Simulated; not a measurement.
The numbers below are computed, except where a source is named.
All-electron atom: U2.5+ in [Hg] 5f(up 2, down 2) 6p(up 3, down 2.5) (fractional occupations, a model configuration). Level of theory: scalar-relativistic Kohn-Sham, PBE, spin-polarised, spherical densities, point nucleus (a radial shooting solver on a logarithmic mesh with Libxc functionals).

Unscreened Slater integrals over Kohn-Sham orbitals (eV). They are taken over the spin-up orbitals.

integral,value
"F0(5f,5f)",16.757
"F2(5f,5f)",8.1401
"F4(5f,5f)",5.2331
"F6(5f,5f)",3.8105
"F0(5f,6p)",14.586
"F2(5f,6p)",6.8272
"G2(5f,6p)",5.0828
"G4(5f,6p)",3.6554
"F0(5f,6s)",16.521
"G3(5f,6s)",5.5959
"F0(6p,6p)",13.488
"F2(6p,6p)",7.4004
"F0(6p,6s)",14.713
"G1(6p,6s)",9.1881
"F0(6s,6s)",16.531

Derived for the open shells (J is the average intra-shell exchange parameter used in DFT+U). 5f: F4/F2 = 0.643, F6/F2 = 0.468, J = (286 F2 + 195 F4 + 250 F6)/6435 = 0.6684 eV. 6p: J = F2/5 = 1.480 eV.

Time and hardware: the run behind this took 0.31 s of wall time on one thread (processor not recorded).
